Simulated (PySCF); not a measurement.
# MMg for M along the halogens

CCSD(T) with double-zeta basis sets in PySCF, for the lowest determinant that a PBE0 search found; no spin–orbit coupling. De refers to high-spin ground-configuration atoms.

```json
{"M": "F", "basis": "x2c-SVPall", "reference, frozen orbitals": "UHF, 2", "state (unpaired electrons)": "doublet (σ ↑)", "Re (Å)": "1.778", "ωe (cm⁻¹)": "720", "De (eV)": "4.17"}
{"M": "Cl", "basis": "def2-SVP", "reference, frozen orbitals": "UHF, 6", "state (unpaired electrons)": "doublet (σ ↑)", "Re (Å)": "2.236", "ωe (cm⁻¹)": "475", "De (eV)": "2.97"}
{"M": "Br", "basis": "cc-pVDZ/cc-pVDZ-PP", "reference, frozen orbitals": "UHF, 5", "state (unpaired electrons)": "doublet (σ ↑)", "Re (Å)": "2.377", "ωe (cm⁻¹)": "378", "De (eV)": "2.50"}
{"M": "I", "basis": "def2-SVP", "reference, frozen orbitals": "UHF, 5", "state (unpaired electrons)": "doublet (σ ↑)", "Re (Å)": "2.621", "ωe (cm⁻¹)": "312", "De (eV)": "1.98"}
{"M": "At", "basis": "def2-SVP", "reference, frozen orbitals": "UHF, 5", "state (unpaired electrons)": "doublet (σ ↑)", "Re (Å)": "2.719", "ωe (cm⁻¹)": "284", "De (eV)": "1.75"}
```

The shortest bond is that of MgF (1.778 Å), the longest that of MgAt (2.719 Å). MgF is bound most strongly (4.17 eV) and MgAt least (1.75 eV).

The rows differ in basis set, which adds steps of its own.

Down a group the atoms grow and get heavier, so bonds lengthen and wavenumbers fall; this series shows no clear exception.

Correlated steps freeze the inner cores (2 to 6 orbitals); shallow outer-core shells are correlated. Correlated levels converge slowly with the basis: in double zeta they bind strong bonds too weakly, by up to about 1 eV, and carry superposition errors of some tenths. These are scalar-relativistic numbers at best; spin–orbit coupling would shift them, the dissociation energy most. States were picked by a PBE0 search and need not be the measured ground states.
